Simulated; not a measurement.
Start from `CO[SiH](F)[Se]C` and change one atom or group to get `CO[SiH](F)S[SiH2]F`.

PBE0-D4/def2-TZVP geometries, multiplicity 1. Each molecule was computed in one conformer, which needn't be the lowest.

Scalar relativity is left out up to krypton. Spin–orbit coupling is left out; it splits and shifts lone-pair levels of the heavy atoms by tenths of an eV.

| property | `CO[SiH](F)[Se]C` |
| --- | --- |
| HOMO–LUMO gap (PBE/def2-TZVPP) / eV | 4.64 |
| HOMO energy (ωB97M-V/def2-TZVPP) / eV | -9.07 |
| LUMO energy (PBE/def2-TZVPP) / eV | -1.11 |
| LUMO energy (B3LYP/def2-TZVPP) / eV | -0.46 |
| size of the dipole moment (PBE/def2-TZVPP) / D | 2.31 |
| HOMO–LUMO gap (ωB97M-V/def2-TZVPP) / eV | 10.64 |

Problem. What does the change do to each property? (Best estimate.)

Solution. The calculation gave: 
```tsv
property	`CO[SiH](F)S[SiH2]F`	shift
HOMO–LUMO gap (PBE/def2-TZVPP) / eV	5.87	1.23
HOMO energy (ωB97M-V/def2-TZVPP) / eV	-10.45	-1.38
LUMO energy (PBE/def2-TZVPP) / eV	-1.14	-0.03
LUMO energy (B3LYP/def2-TZVPP) / eV	-0.45	0.01
size of the dipole moment (PBE/def2-TZVPP) / D	1.62	-0.69
HOMO–LUMO gap (ωB97M-V/def2-TZVPP) / eV	11.95	1.31
```

With PBE0 the HOMO falls by 1.36 eV and the LUMO falls by 0.06 eV, so the gap widens by about 1.30 eV. PBE moves the HOMO by -1.26 eV and ωB97M-V by -1.38 eV. Dipoles are sizes alone; their direction can turn.

B3LYP here is the variant with VWN-RPA as its local correlation; programs differ in this.

Positive LUMOs are unbound, so they and the gaps depend on the basis.

Wall-clock times of runs on species here (13 atoms): PBE0-D4/def2-TZVPP single point (2 runs), 2.4 s each; wB97M-V/def2-TZVPP single point (2 runs), 5.5 to 9 s each; PBE0-D4/def2-TZVP relaxation (2 runs), 1.7 min each. They ran on one NVIDIA H100 GPU, with 2 threads of AMD EPYC 7R13. The hosts and some GPUs were shared with other jobs. The program was a development build.
